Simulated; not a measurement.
Two members of one family (Series Ta(S)X3), computed with an electronic-structure code in the gas phase; def2 core potentials for Ta, no spin–orbit coupling. Binding counts from free atoms in the multiplicity of their measured ground term, without zero-point energy. Names give formal oxidation states. A dash marks a value that wasn't run or was left out as unsound. The structures are stationary points that may keep the symmetry of their start. Remarks come from the PBE and PBE0 runs and from stability tests at other levels; not every state was tested. HOMO above LUMO (over both spins in singlets and doublets, within one spin in higher multiplets; at PBE or PBE0), or a gap under 0.15 eV within one spin, warns that the state may not be the lowest or that an electron is smeared out.

First: TaS(NMe2)3 (singlet, charge 0, PBE-D4/def2-SVP geometry).

```xyz
29

Ta   -0.1767   -0.1484   -0.8664
S    -0.6137   -0.5283   -2.9981
N     1.6276    0.6920   -0.6392
C     2.3638    0.5722    0.6069
C     2.3757    1.3961   -1.6717
H     3.3230    0.0183    0.4689
H     1.7769    0.0250    1.3734
H     2.6177    1.5735    1.0309
H     1.7884    1.4514   -2.6073
H     2.6230    2.4359   -1.3508
H     3.3396    0.8815   -1.8979
N    -0.1944   -1.8551    0.1831
C    -0.4604   -1.8618    1.6108
C    -0.0263   -3.1929   -0.3669
H    -1.3895   -2.4311    1.8559
H    -0.5948   -0.8319    2.0023
H     0.3759   -2.3320    2.1818
H     0.1558   -3.1450   -1.4575
H     0.8348   -3.7195    0.1095
H    -0.9340   -3.8202   -0.1958
N    -1.5364    1.0813   -0.0576
C    -2.8784    1.3151   -0.5730
C    -1.2288    1.8955    1.1033
H    -3.6524    1.0711    0.1923
H    -3.0654    0.6919   -1.4679
H    -3.0219    2.3841   -0.8606
H    -0.2000    1.7031    1.4725
H    -1.2970    2.9864    0.8725
H    -1.9323    1.6918    1.9465
```

| level | HOMO (eV) | LUMO (eV) | gap (eV) | vertical IE (eV) | vertical triplet (eV) | binding per atom (eV) |
| --- | --- | --- | --- | --- | --- | --- |
| PBE-D4/def2-SVP | -4.86 | -1.29 | 3.57 | – | – | 4.20 |
| PBE-D4/def2-TZVP | -4.96 | -1.43 | 3.52 | 7.13 | 3.58 | 4.17 |
| B97M-V/def2-TZVP | -5.33 | -1.30 | 4.03 | 7.36 | – | 4.07 |
| PBE0-D4/def2-SVP | -6.09 | -0.55 | 5.55 | – | – | 4.12 |
| PBE0-D4/def2-TZVP | -6.15 | -0.66 | 5.50 | 7.51 | 3.82 | 4.08 |

Metal–donor distances: 1 × S 2.21 Å, 3 × N 2.00 Å. Remarks: gap within one spin near zero at PBE or PBE0 (triplet).

Second: TaS(OiPr)3 (singlet, charge 0, PBE-D4/def2-SVP geometry).

```
atom   x (Å)   y (Å)   z (Å)
 Ta1   0.024  -0.120   0.285
  S2  -2.123  -0.123  -0.213
  O3   0.495  -1.769   1.112
  C4   0.094  -3.128   1.311
  C5  -0.145  -3.800  -0.041
  C6  -1.127  -3.179   2.227
  H7   0.954  -3.623   1.819
  H8  -0.990  -3.308  -0.566
  H9  -0.392  -4.873   0.089
 H10   0.759  -3.727  -0.680
 H11  -0.912  -2.680   3.193
 H12  -1.986  -2.661   1.749
 H13  -1.419  -4.228   2.433
 O14   0.376   1.324   1.472
 C15  -0.101   2.580   1.963
 C16  -0.324   3.539   0.796
 C17   0.896   3.105   2.992
 H18  -1.079   2.388   2.462
 H19   0.631   3.733   0.265
 H20  -0.728   4.508   1.154
 H21  -1.049   3.108   0.075
 H22   1.041   2.368   3.806
 H23   1.879   3.296   2.516
 H24   0.533   4.053   3.439
 O25   1.007   0.099  -1.327
 C26   0.925   0.271  -2.746
 C27   0.189   1.569  -3.067
 C28   0.274  -0.958  -3.376
 H29   1.979   0.350  -3.100
 H30  -0.858   1.513  -2.701
 H31   0.171   1.752  -4.159
 H32   0.685   2.432  -2.577
 H33   0.832  -1.877  -3.108
 H34  -0.770  -1.063  -3.015
 H35   0.257  -0.871  -4.481
```

Q: What does the change do? Estimate second minus first.

A: 
| level | Δ HOMO (eV) | Δ LUMO (eV) | Δ gap (eV) | Δ vertical IE (eV) | Δ vertical triplet (eV) | Δ binding per atom (eV) |
| --- | --- | --- | --- | --- | --- | --- |
| PBE-D4/def2-SVP | -0.95 | -0.19 | 0.76 | – | – | 0.24 |
| PBE-D4/def2-TZVP | -0.88 | -0.15 | 0.73 | 1.16 | 0.46 | 0.23 |
| B97M-V/def2-TZVP | -0.82 | -0.09 | 0.72 | 1.14 | – | 0.24 |
| PBE0-D4/def2-SVP | -0.91 | -0.19 | 0.72 | – | – | 0.24 |
| PBE0-D4/def2-TZVP | -0.83 | -0.14 | 0.70 | 1.11 | 0.06 | 0.23 |

Metal–donor distances: 1 × S 2.20 Å, 3 × O 1.90 Å. Remarks: gap within one spin near zero at PBE or PBE0 (+1 doublet).

Wall time of the runs with 29 to 35 atoms in the input: PBE0-D4/def2-SVP single point (2 runs), 3.9 to 9.5 s each; PBE-D4/def2-SVP single point (2 runs), 2.8 to 11 s each; PBE-D4/def2-TZVP single point (7 runs), 3.2 to 15 s each; PBE0-D4/def2-TZVP single point (7 runs), 4 to 15 s each; B97M-V/def2-TZVP single point (5 runs), 10 to 26 s each; PBE-D4/def2-SVP relaxation (2 runs), 1.8 to 2.1 min each. They ran on one NVIDIA H100 GPU, with 2 threads of AMD EPYC 7R13. Launch command of the longest: `dft run in.yaml --threads 2 --pin off --events-out ev --progress --plain --max-ram 22528MiB --backend cuda --devices 0, --max-vram 18GiB`. The times give a sense of scale, and aren't a controlled comparison. The hosts and some GPUs were shared with other jobs. The program was a development build.
